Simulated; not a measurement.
A set of 12 reactions (ligand exchange), with CCSD(T)/CBS values in kJ/mol:

| reaction | ΔE |
| --- | --- |
| `C=C([SiH3])S` + `O[Si](F)(Cl)O[SiH3]` → `F[Si](Cl)(O[SiH3])O[SiH3]` + `C=CS` | -104.4 |
| `C[CH]([AlH2])[SiH2]Cl` + `CN[SiH2]Cl` → `CN([SiH2]Cl)[SiH2]Cl` + `C[CH2][AlH2]` | -30.5 |
| `N[BH][Al]([Cl])[Cl]` + `N=C=O` → `O=C=[N][Al]([Cl])[Cl]` + `BN` | -151.0 |
| `Cl[B](Cl)[GeH3]` + `CSS` → `CS[S][GeH3]` + `ClBCl` | -53.9 |
| `C#C[SiH2]CCl` + `[SiH3]S` → `C#C[SiH2]S[SiH3]` + `CCl` | -74.8 |
| `COB(C)N` + HBr → `COB(N)Br` + CH₄ | -87.6 |
| `Cl[B](Cl)[GeH3]` + `N=C=O` → `O=C=NB(Cl)Cl` + GeH₄ | -98.4 |
| `B[SiH2]CS` + `CNCN` → `BN(C)CN` + `[SiH3]CS` | -183.8 |
| `CB(N)F` + CH₃SH → `CSB(N)F` + CH₄ | -55.5 |
| `C[SiH2]C` + `SS` → `C[SiH2]SS` + CH₄ | -71.8 |
| `FCOBO[SiH3]` + `[OH][Sn][OH]` → `[OH][Sn][O][SiH3]` + `OBOCF` | -19.8 |
| `O[SiH2][GeH2][F]` + `BCS` → `BC[S][GeH2][F]` + `O[SiH3]` | -51.1 |

Gas-phase electronic energies from the program, PBE0-D4/def2-TZVP geometries. CCSD(T)/CBS adds triple-zeta CCSD(T) − MP2 to the extrapolated MP2 energy (def2 sets, frozen cores). This one scheme is used for every species. Functionals use def2-TZVPP. B3LYP here is the variant with VWN-RPA as its local correlation; programs differ in this. Elements past krypton have def2 core potentials. For Br, Ge, Sn outer-core shells are correlated without core-valence functions, which leaves a few kJ/mol of doubt a bond. Scalar relativity is left out up to krypton. One conformer a species, not always the lowest. Close contacts that the SMILES don't draw, and that count in the energies: Cl···Al 2.56 Å in `C[CH]([AlH2])[SiH2]Cl`.

Give the mean, mean absolute and largest difference (level minus CCSD(T)/CBS, kJ/mol) for: PBE-D4, r2SCAN-D4, B3LYP-D4, ωB97M-V, PBE0, B3LYP, HF/def2-TZVPP, MP2/def2-TZVPP, SCS-MP2/def2-TZVPP, CCSD/def2-TZVPP, HF/def2-QZVPP, MP2/def2-QZVPP, SCS-MP2/def2-QZVPP, CCSD/CBS(def2). (An estimate is asked.)

The program gave:
```json
{"level": "PBE-D4", "mean": "5.1", "mean absolute": "6.5", "largest": "23.6"}
{"level": "r2SCAN-D4", "mean": "-0.5", "mean absolute": "3.0", "largest": "-8.5"}
{"level": "B3LYP-D4", "mean": "-2.0", "mean absolute": "2.9", "largest": "-11.4"}
{"level": "ωB97M-V", "mean": "0.3", "mean absolute": "2.7", "largest": "-8.6"}
{"level": "PBE0", "mean": "3.7", "mean absolute": "4.7", "largest": "11.7"}
{"level": "B3LYP", "mean": "0.3", "mean absolute": "4.1", "largest": "-12.1"}
{"level": "HF/def2-TZVPP", "mean": "-7.7", "mean absolute": "13.3", "largest": "-29.6"}
{"level": "MP2/def2-TZVPP", "mean": "-5.2", "mean absolute": "5.6", "largest": "-10.2"}
{"level": "SCS-MP2/def2-TZVPP", "mean": "-4.6", "mean absolute": "4.8", "largest": "-10.9"}
{"level": "CCSD/def2-TZVPP", "mean": "-0.2", "mean absolute": "3.5", "largest": "-6.3"}
{"level": "HF/def2-QZVPP", "mean": "-7.9", "mean absolute": "13.8", "largest": "-30.7"}
{"level": "MP2/def2-QZVPP", "mean": "-5.2", "mean absolute": "5.4", "largest": "-10.2"}
{"level": "SCS-MP2/def2-QZVPP", "mean": "-4.7", "mean absolute": "4.7", "largest": "-10.9"}
{"level": "CCSD/CBS(def2)", "mean": "-0.1", "mean absolute": "2.3", "largest": "-4.9"}
```

The largest T1 diagnostic in the set is 0.018, for `N=C=O` (customary mark 0.02).

CCSD(T)/CBS is a level of theory with its own doubt, and the functionals carry their triple-zeta basis error, so these figures describe this set and don't rank the functionals.

Wall-clock times of runs on species here (2 to 14 atoms): PBE-D4/def2-TZVPP single point (44 runs), 0.3 to 12 s each on 2 to 4 threads, plus one NVIDIA H100 GPU for 3 of the runs; B3LYP-D4/def2-TZVPP single point (44 runs), 0.4 to 21 s each on 2 to 4 threads, plus one NVIDIA H100 GPU for 3 of the runs; B97M-V/def2-TZVPP single point (32 runs), 0.9 to 18 s each on 2 to 4 threads; MP2/def2-QZVPP single point (34 runs), 2.7 to 39 s each on 2 to 4 threads, plus one NVIDIA H100 GPU for 5 of the runs; PBE0-D4/def2-TZVP relaxation (44 runs), 0.85 s to 4.3 min each on 2 to 4 threads, plus one NVIDIA H100 GPU for 5 of the runs; PBE0-D4/def2-TZVP vibrational analysis (32 runs), 1.7 s to 3.8 min each on 2 to 4 threads. They ran on various AMD EPYC, Arm Neoverse and Intel Xeon processors (where recorded). Some hosts and some GPUs were shared, so the times are rough. The program was a development build.
